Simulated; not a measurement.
Values are calculated unless marked as measured or tabulated.
Ru2+, configuration [Kr] 4d5.75 5s0.25 (fractional occupations, a model configuration). Level of theory: Dirac Kohn-Sham, LDA (Slater exchange, Perdew-Wang correlation), spin-unpolarised, spherical densities, point nucleus; open shells fill j = l - 1/2 first (a radial shooting solver on a logarithmic mesh with Libxc functionals).

Normalised radial functions P(r) = r R(r) (large component), r in bohr:

```
   r/bohr * 5p3/2 (the largest magnitude, 0.637, reaches the edge; | marks zero)
 0.001138                             *
 0.001315                             *
 0.001518                             *
 0.001754                             *
 0.002025                             *
 0.002358                             *
 0.002723                             *
 0.003145                             *
 0.003632                             *
 0.004194                             *
 0.004844                             *
 0.005594                             *
  0.00646                             *
 0.007461                             *
 0.008686                             *
  0.01003                             *
  0.01158                             |*
  0.01338                             |*
  0.01545                             |*
  0.01784                             |*
  0.02061                             | *
   0.0238                             | *
  0.02749                             | *
    0.032                             |  *
  0.03695                             |  *
  0.04268                             |   *
  0.04929                             |   *
  0.05692                             |    *
  0.06574                             |    *
  0.07592                             |    *
  0.08768                             |    *
   0.1013                             |   *
   0.1179                             |  *
   0.1361                             | *
   0.1572                            *|
   0.1816                          *  |
   0.2097                        *    |
   0.2422                      *      |
   0.2797                     *       |
    0.323                     *       |
    0.373                       *     |
   0.4343                          *  |
   0.5015                             |*
   0.5792                             |     *
   0.6689                             |         *
   0.7725                             |            *
   0.8922                             |            *
     1.03                             |          *
     1.19                             |     *
    1.374                             *
      1.6                     *       |
    1.848              *              |
    2.134        *                    |
    2.464    *                        |
    2.846  *                          |
    3.287   *                         |
    3.796       *                     |
    4.384           *                 |
    5.063                 *           |
    5.894                      *      |
    6.807                         *   |
    7.861                           * |
    9.079                            *|
    10.48                             *
```

5p3/2 (empty): eigenvalue -13.839 eV, 3 radial nodes at r = 0.152, 0.479, 1.37 bohr, <r> = 3.25 bohr, 90 % of the charge inside 4.73 bohr.

Cost: the run behind this took 0.12 s of wall time on one thread (processor not recorded).
